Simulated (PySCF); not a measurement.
NMR parameters of Mo(H2S)(CO)5

Mo(H2S)(CO)5, C5H2MoO5S, point group C1.

Geometry:
```json
{"atom": "Mo1", "x (Å)": "0.109", "y (Å)": "0.003", "z (Å)": "-0.218"}
{"atom": "S2", "x (Å)": "0.133", "y (Å)": "0.007", "z (Å)": "2.375"}
{"atom": "H3", "x (Å)": "-0.794", "y (Å)": "0.923", "z (Å)": "2.740"}
{"atom": "H4", "x (Å)": "-0.665", "y (Å)": "-1.022", "z (Å)": "2.745"}
{"atom": "C5", "x (Å)": "0.143", "y (Å)": "0.007", "z (Å)": "-2.195"}
{"atom": "O6", "x (Å)": "0.156", "y (Å)": "0.010", "z (Å)": "-3.344"}
{"atom": "C7", "x (Å)": "2.157", "y (Å)": "-0.010", "z (Å)": "-0.210"}
{"atom": "O8", "x (Å)": "3.300", "y (Å)": "-0.019", "z (Å)": "-0.246"}
{"atom": "C9", "x (Å)": "-1.931", "y (Å)": "0.017", "z (Å)": "-0.262"}
{"atom": "O10", "x (Å)": "-3.075", "y (Å)": "0.026", "z (Å)": "-0.307"}
{"atom": "C11", "x (Å)": "0.127", "y (Å)": "2.047", "z (Å)": "-0.236"}
{"atom": "O12", "x (Å)": "0.136", "y (Å)": "3.191", "z (Å)": "-0.271"}
{"atom": "C13", "x (Å)": "0.097", "y (Å)": "-2.040", "z (Å)": "-0.245"}
{"atom": "O14", "x (Å)": "0.089", "y (Å)": "-3.184", "z (Å)": "-0.284"}
```

GIAO calculations in PySCF 2.14 on the PBE0-D3(BJ)/def2-SVP structure: isolated species, scalar relativity only through the core potential, equivalent atoms averaged; basis pcSseg-1 (def2-TZVP on Mo).

Q: Give the isotropic shieldings (ppm) with PBE0, wB97X-D.

A: 
```tsv
atoms	environment	PBE0	wB97X-D
S2	sulfur bonded to Mo, 2 H	696	699
O6	oxygen bonded to C	-89.9	-92.9
O8/O10/O12/O14	oxygen bonded to C	-86.8	-89.3
C5	carbon bonded to Mo, O	-39.0	-42.0
C7/C9/C11/C13	carbon bonded to Mo, O	-32.6	-34.9
H3/H4	hydrogen on a sulfur bonded to Mo	29.26	29.54
HOMO–LUMO gap (eV)	–	4.58	7.79
```

Q: And the chemical shifts, against references computed in the same way?

A: 
```tsv
atoms	nucleus, reference	PBE0	wB97X-D
S2	$^{33}$S, CS2	-201	-205
O6	$^{17}$O, H2O	424.4	426.0
O8/O10/O12/O14	$^{17}$O, H2O	421.3	422.5
C5	$^{13}$C, TMS	223.4	226.5
C7/C9/C11/C13	$^{13}$C, TMS	217.0	219.4
H3/H4	$^{1}$H, TMS	2.00	1.84
```

Q: Which part of the shielding of S2 depends on the functional?

A: Diamagnetic: PBE0 1055, wB97X-D 1055 ppm; paramagnetic: PBE0 -358, wB97X-D -356 ppm. The diamagnetic part, set mainly by inner electrons, hardly moves; the paramagnetic part goes with low-lying magnetically allowed excitations and carries the spread.

Mo is described by an effective core potential, so it has no shielding of its own here; spin–orbit effects on the atoms bonded to it, which can be large, are absent, and the values of these neighbours are rough. Unscaled 17O shifts of doubly bonded oxygen tend to come out too high, by tens of ppm or more. Experimental scales use liquid or dissolved standards, which lie at an offset from isolated H2O (liquid H2O: subtract about 36 ppm).

Wall times with 14 atoms in the input: wB97X-D/pcSseg-1 Mo:def2-TZVP NMR shielding, 2.8 min; PBE0/pcSseg-1 Mo:def2-TZVP NMR shielding, 2.9 min. They ran on one thread of AMD EPYC. This isn't a like-for-like benchmark. The hosts were shared with other jobs, which can slow a run.
